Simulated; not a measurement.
Here is a job for the program.
Input:
```yaml
crystal:
  periodic: [false, false, false]
  atoms:
    - {symbol: C, position_ang: [-1.28632769, 0.05918624, 0.01517944]}
    - {symbol: C, position_ang: [0.00059880, 0.00960336, 0.00809238]}
    - {symbol: C, position_ang: [1.28572888, -0.06878959, -0.02327182]}
basis:
  gaussian:
    orbitals: 6-311++G__.json
magnetization: {spin_polarized: false}
correlation: {method: mp2}
```
The basis file holds 6-311++G** in the JSON format of the Basis Set Exchange.

**Question.** What MP2 correlation energy does MP2/6-311++G** in the program give?

**Answer.** -0.3514 Eh

**Question.** Estimate the number of basis functions that MP2/6-311++G** returns for this input.

**Answer.** 66

**Question.** Predict the total energy from MP2/6-311++G**.

**Answer.** -113.7315 Eh
